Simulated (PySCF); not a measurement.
## Calibrating a computed proton affinity (−ΔH)

Level of theory: ωB97X-D3(BJ)/def2-TZVP single points in PySCF, grid level 2; every species was optimised with PBE0-D3(BJ)/def2-SVP. Thermal corrections: PBE0-D3(BJ)/def2-SVP frequencies, unscaled, ideal gas at 298.15 K and 1 bar, quasi-RRHO entropy.

```json
{"molecule": "methanethiol, `CS` (CH4S)", "computed / kJ/mol": "789", "measured / kJ/mol": "773"}
{"molecule": "ethanethiol, `CCS` (C2H6S)", "computed / kJ/mol": "806", "measured / kJ/mol": "?"}
{"molecule": "1-propanethiol, `CCCS` (C3H8S)", "computed / kJ/mol": "812", "measured / kJ/mol": "795"}
{"molecule": "2-propanethiol, `CC(C)S` (C3H8S)", "computed / kJ/mol": "818", "measured / kJ/mol": "804"}
{"molecule": "`CC(C)(C)S` (C4H10S)", "computed / kJ/mol": "831", "measured / kJ/mol": "816"}
{"molecule": "dimethyl sulfide, `CSC` (C2H6S)", "computed / kJ/mol": "845", "measured / kJ/mol": "831"}
{"molecule": "tetrahydrothiophene, `C1CCSC1` (C4H8S)", "computed / kJ/mol": "865", "measured / kJ/mol": "849"}
{"molecule": "diethyl sulfide, `CCSCC` (C4H10S)", "computed / kJ/mol": "870", "measured / kJ/mol": "857"}
{"molecule": "`CSC1CCCCC1` (C7H14S)", "computed / kJ/mol": "881", "measured / kJ/mol": "864"}
```

**Question.** Fit a straight line to the complete rows and predict the measured value of ethanethiol, `CCS` (C2H6S).

**Answer.** measured = -20.0 + 1.006·computed (8 points, rms 1 kJ/mol, correlation 0.999). At 806 this gives 791 kJ/mol; the measured value is 790 kJ/mol, so the fit is off by 1.

Measured values: NIST Chemistry WebBook, evaluated or the median of agreeing entries.

(ethanethiol) Hardware: 1 thread of Arm Neoverse N1, shared with other jobs. Command: `OMP_NUM_THREADS=1 python redox_run.py task.json out`. Structures, frequencies and single points: 4 min.
